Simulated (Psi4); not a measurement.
Psi4 was given this input:
```
memory 2 GB

molecule {
-1 2
  Sb   -0.00000000   -0.00000000   -1.26045579
  Sb    0.00000000    0.00000000    1.26045579
}

set basis def2-tzvp
set reference uks

energy('pbe0')
print_variables()
```

Problem. What does this run give for the <S^2>, total energy, number of basis functions, nuclear repulsion energy?

Solution. 
The <S^2> is 0.755. The total energy is -480.587561 Ha. The number of basis functions is 100 and the nuclear repulsion energy is 111.0450 Eh.

A gas-phase anion may not be bound at this level; its values then depend on the basis.

These values belong to the state on which the SCF converged, which isn't shown to be the lowest.

Problem. Roughly what does it cost on one core?

Solution. about 11 core-seconds (a rough figure).
